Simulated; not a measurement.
All-electron atom: Bh I in [Rn] 5f14 6d5 7s2 (the NIST ground configuration). Method: non-relativistic Kohn-Sham, PBE, spin-polarised, spherical densities, point nucleus; open shells are filled with parallel spins first (spin-orbit coupling, left out, can overturn this in heavy ions); relativity is left out, which matters for an element this heavy; computed with a radial shooting solver on a logarithmic mesh with Libxc functionals.

Normalised radial functions P(r) = r R(r), r in bohr:

r	6p down	7s up
0.002381	0.0067	0.0266
0.003305	0.0123	0.0331
0.004552	0.0218	0.0390
0.006319	0.0380	0.0428
0.008702	0.0631	0.0413
0.01208	0.1002	0.0302
0.01677	0.1463	0.0060
0.02309	0.1862	-0.0283
0.03206	0.1901	-0.0614
0.04415	0.1149	-0.0653
0.06129	-0.0590	-0.0158
0.08508	-0.2409	0.0669
0.1172	-0.2256	0.0912
0.1626	0.0885	-0.0126
0.224	0.3682	-0.1277
0.3109	0.1219	-0.0425
0.4316	-0.4409	0.1607
0.5944	-0.4101	0.1119
0.8251	0.3596	-0.1841
1.136	0.9577	-0.2780
1.577	0.8745	0.0205
2.19	0.4397	0.4312
3.016	0.1343	0.6041
4.186	0.0220	0.4890
5.765	0.0018	0.2574
8.003	0.0000	0.0820
11.11	0.0000	0.0139

6p down: eigenvalue -37.044 eV, 4 radial nodes at r = 0.0556, 0.151, 0.333, 0.720 bohr, <r> = 1.43 bohr, 90 % of the charge inside 2.05 bohr. 7s up: eigenvalue -4.900 eV, 6 radial nodes at r = 0.0178, 0.0654, 0.158, 0.332, 0.678, 1.55 bohr, <r> = 3.63 bohr, 90 % of the charge inside 5.34 bohr.

Timing: the run behind this took 0.53 s on one thread (processor not recorded).
